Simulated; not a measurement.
Spin states of ZrS, started linear. Each multiplicity (1, 3, 5) was relaxed separately from this start (or a copy with other small noise):

```xyz
2

Zr     0.0668     0.0048    -1.2410
S     -0.0668    -0.0048     1.2410
```

Charge 0. Energies are electronic, without zero-point terms. Only these multiplicities were tried. The multiplicity alone is fixed; the spatial state is the one that the search reached.

Results with r2SCAN/def2-TZVP with def2 ECPs (unrestricted):

```tsv
state	ΔE (kcal/mol)	<S²>	point group	bonding	Hessian
broken-symmetry M_S = 0 state	1.8	0.89	C∞v	same bonds	minimum
triplet	0.0	2.02	C∞v	same bonds	minimum
quintet	54.9	6.01	C∞v	same bonds	minimum
```

- broken-symmetry M_S = 0 state: Bond lengths (Å): Zr1–S2 2.179.
- triplet: Bonds (Å): Zr1–S2 2.194.
- quintet: Distances (Å): Zr1–S2 2.460.

Spin–orbit coupling is left out, which matters for heavy atoms.
broken-symmetry M_S = 0 state: With <S²> = 0.89, this M_S = 0 solution mixes singlet and triplet and is not a pure singlet.
